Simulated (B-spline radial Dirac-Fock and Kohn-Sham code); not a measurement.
## Characteristic X-ray lines: U⁺

System: uranium as U⁺, configuration [Rn] 5f3 6d1 7s1 (not the ground configuration).

Method: ΔSCF Dirac-Fock with Breit, self-energy and vacuum polarisation, finite nucleus, configuration average. Computed with a B-spline atomic structure program. A line energy is the difference of two single-hole energies; the list is a selection of electric-dipole transitions between resolved j subshells. The model has no electron correlation.

```csv
line,energy (eV),wavelength (Å)
Kβ2' (K-N3),114540.7,0.10824
Kβ2'' (K-N2),114309.6,0.10846
Kβ1 (K-M3),111282.0,0.11141
Kβ3 (K-M2),110403.0,0.11230
Kα1 (K-L3),98425.3,0.12597
Kα2 (K-L2),94643.5,0.13100
Lγ4 (L1-O3),21557.2,0.57514
Lγ6 (L2-O4),20842.4,0.59487
Lγ3 (L1-N3),20712.8,0.59859
Lγ2 (L1-N2),20481.6,0.60534
Lγ1 (L2-N4),20163.3,0.61490
Lγ5 (L2-N1),19499.6,0.63583
Lβ3 (L1-M3),17454.1,0.71034
Lβ1 (L2-M4),17218.6,0.72006
Lβ5 (L3-O5),17068.6,0.72639
Lβ7 (L3-O1),16839.3,0.73628
Lβ4 (L1-M2),16575.1,0.74801
Lβ2 (L3-N5),16424.0,0.75490
Lβ15 (L3-N4),16381.5,0.75685
Lβ6 (L3-N1),15717.9,0.78881
```
